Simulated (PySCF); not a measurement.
C2H9NO3Si3.
Geometry (PBE0-D3(BJ)/def2-SVP, Å), atoms numbered from 1 in this order:
```
atom  x, y, z in Å
C1    -3.845   -0.258   -0.065
N2    -2.554   -0.164   -0.683
C3    -1.514   -0.129    0.046
Si4    0.147    0.009   -0.808
O5     0.914    1.399   -0.302
Si6    2.415    1.695    0.347
O7     3.162    0.225    0.566
Si8    2.665   -1.335    0.271
O9     1.121   -1.260   -0.338
H10   -4.361   -1.156   -0.443
H11   -3.813   -0.296    1.043
H12   -4.458    0.602   -0.379
H13   -1.587   -0.171    1.158
H14   -0.018    0.018   -2.280
H15    2.257    2.373    1.659
H16    3.217    2.519   -0.594
H17    2.654   -2.103    1.542
H18    3.571   -1.957   -0.730
```

All values: PBE0/pcSseg-1 (PySCF, non-relativistic), on one gas-phase PBE0-D3(BJ)/def2-SVP geometry that isn't relaxed in the solvent. The solvent is an IEF-PCM continuum (Bondi radii, 1.10 Å for H, scaled by 1.2). Only the electrostatic response of the medium enters.

Gas phase at PBE0/pcSseg-1: HOMO -7.30 eV, LUMO -1.01 eV, dipole 1.53 D.

Question: What does the continuum do to the energy, the frontier levels and the dipole at PBE0/pcSseg-1 in chloroform?

Answer: 
```tsv
solvent	ε	E(solvent) − E(gas) (kcal/mol)	polarisation term (kcal/mol)	distortion of the solute (kcal/mol)	HOMO (eV)	LUMO (eV)	dipole (D)
chloroform	4.711	-3.19	-3.46	0.27	-7.31	-0.99	1.88
```

The first energy column is the sum of the next two and covers electrostatics alone.

Question: Which radius a makes the point-dipole formula ΔE = −[(ε − 1)/(2ε + 1)]·μ²/a³ give the value in chloroform, with the gas-phase dipole?

Answer: μ = 0.602 au and |ΔE| = 0.00508 Eh give a = 1.56 Å; the farthest nucleus lies 4.53 Å from the centroid of the nuclei, so such a sphere wouldn't even hold the nuclei. The formula assumes a rigid point dipole at the centre of a sphere.

Question: Give the dipole vector in the frame of the coordinates (D, pointing from negative to positive charge), gas and chloroform.

Answer: Gas (-0.80, -0.09, 1.30), solvent (-0.84, -0.11, 1.67). Its length changes by +23 % and its direction by 5°.

Question: Which Hirshfeld charges (PBE0/pcSseg-1) respond most in chloroform (means over atoms taken as equivalent)?

Answer: 
```tsv
atoms	environment	gas (e)	solvent (e)	change
N2	C=N nitrogen	-0.126	-0.141	-0.015
H13	hydrogen on a C=N carbon	+0.036	+0.045	+0.009
H10/H11/H12	methyl hydrogen	+0.047	+0.051	+0.004
Si4	oxygen-bound silicon	+0.474	+0.470	-0.004
O7	siloxane oxygen	-0.319	-0.322	-0.003
O5/O9	siloxane oxygen	-0.319	-0.322	-0.003
```

Run times: of two timed runs behind this (PBE0/pcSseg-1 NMR shielding; inputs of 18 atoms), the shorter took 77 s of wall time and the longer 78 s, on one thread of Arm Neoverse N1. The hosts were shared with other jobs.
